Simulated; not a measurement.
A set of 12 reactions (group exchange), with CCSD(T)/CBS values in kJ/mol:

| reaction | ΔE |
| --- | --- |
| `C[CH](Cl)[GeH2][F]` + `C=C=C=N` → `CC=C=C=N` + `[F][GeH2][CH2]Cl` | 0.4 |
| `CC(C)(C)C[Si](C)(F)F` + `C[Si](C)(C)C` → `C[Si](C)(C)C[Si](C)(F)F` + `CC(C)(C)C` | -24.1 |
| `B[SiH](Cl)Br` + `[SnH4]` → `B[SiH](Cl)[SnH3]` + HBr | 57.2 |
| `[CH3][GeH2][CH2]Br` + `[AlH3]` → `[CH3][GeH2][CH2][AlH2]` + HBr | -70.9 |
| `CCC(F)(F)F` + `CNC` → `CNCC(F)(F)F` + `CC` | 4.3 |
| `C=N[SiH](N)Cl` + SiH₄ → `C=N[SiH]([SiH3])Cl` + NH₃ | 63.7 |
| `BC(=C)CI` + `OBO` → `OB(O)CI` + `BC=C` | -22.0 |
| `[BH2][SnH]([CH3])[SiH3]` + `[AlH3]` → `[CH3][SnH]([AlH2])[SiH3]` + BH₃ | -52.8 |
| `B[SiH](N)F` + `C#CN` → `BC#CN` + `N[SiH2]F` | -112.8 |
| `[InH2][B]1CO1` + SiH₄ → `[SiH3][InH2]` + `B1CO1` | -19.9 |
| `P[SiH]1CC1` + `[SiH3][GaH2]` → `P[SiH2][GaH2]` + `C1C[SiH2]1` | 3.8 |
| `[F][Ga]([SH])[SeH]` + `[SeH][SiH2][SeH]` → `[SeH][SiH]([SeH])[SeH]` + `[F][GaH][SH]` | 33.4 |

Program: an electronic-structure code. Geometries: PBE0-D4/def2-TZVP. ΔE: electronic, gas phase. CCSD(T)/CBS is the MP2 limit (def2-TZVPP, def2-QZVPP) plus CCSD(T) − MP2 in def2-TZVPP, frozen cores. This one scheme is used for every species. Functionals use def2-TZVPP. B3LYP here is the variant with VWN-RPA as its local correlation; programs differ in this. Elements past krypton have def2 core potentials. For Br, Ga, Ge, I, In, Se, Sn outer-core shells are correlated without core-valence functions, which leaves a few kJ/mol of doubt a bond. Scalar relativity is left out up to krypton. One conformer a species, not always the lowest. Close contacts that the SMILES don't draw, and that count in the energies: Br···B 2.50 Å in `B[SiH](Cl)Br`.

Problem. Give the mean, mean absolute and largest difference (level minus CCSD(T)/CBS, kJ/mol) for: PBE-D4, r2SCAN-D4, PBE0-D4, B3LYP-D4, ωB97M-V, B2PLYP, PBE, B3LYP, MP2/def2-TZVPP, SCS-MP2/def2-TZVPP, CCSD(T)/def2-TZVPP, HF/def2-QZVPP, SCS-MP2/def2-QZVPP, CCSD/CBS(def2). (Best estimate.)

Solution. The calculation gave: 
| level | mean | mean absolute | largest |
| --- | --- | --- | --- |
| PBE-D4 | -5.4 | 6.2 | -19.6 |
| r2SCAN-D4 | -3.5 | 4.1 | -22.1 |
| PBE0-D4 | -4.0 | 4.2 | -12.9 |
| B3LYP-D4 | -1.2 | 3.4 | -16.8 |
| ωB97M-V | -0.1 | 3.4 | -9.6 |
| B2PLYP | 0.2 | 3.9 | -14.1 |
| PBE | -5.1 | 5.7 | -18.9 |
| B3LYP | -0.8 | 5.3 | -19.2 |
| MP2/def2-TZVPP | 1.0 | 2.5 | 7.7 |
| SCS-MP2/def2-TZVPP | 3.0 | 3.9 | 9.7 |
| CCSD(T)/def2-TZVPP | 1.3 | 1.8 | 4.5 |
| HF/def2-QZVPP | 6.1 | 11.7 | 50.3 |
| SCS-MP2/def2-QZVPP | 2.3 | 3.0 | 9.1 |
| CCSD/CBS(def2) | 0.9 | 1.7 | 6.7 |

The largest T1 diagnostic in the set is 0.016, for `B1CO1` (customary mark 0.02).

CCSD(T)/CBS is a level of theory with its own doubt, and the functionals carry their triple-zeta basis error, so these figures describe this set and don't rank the functionals.

Wall-clock times of runs on species here (2 to 23 atoms): PBE-D4/def2-TZVPP single point (45 runs), 0.4 to 15 s each on 2 to 6 threads, plus one NVIDIA H100 GPU for 5 of the runs; r2SCAN-D4/def2-TZVPP single point (45 runs), 0.85 to 18 s each on 2 to 6 threads, plus one NVIDIA H100 GPU for 5 of the runs; MP2/def2-QZVPP single point (34 runs), 4 to 45 s each on 2 to 6 threads, plus one NVIDIA H100 GPU for 9 of the runs; PBE0-D4/def2-TZVP vibrational analysis (32 runs), 3.5 s to 3.9 min each on 2 to 4 threads, plus one NVIDIA H100 GPU for 3 of the runs. They ran on various AMD EPYC, Arm Neoverse and Intel Xeon processors (where recorded). Some hosts and some GPUs were shared, so the times are rough. The program was a development build.
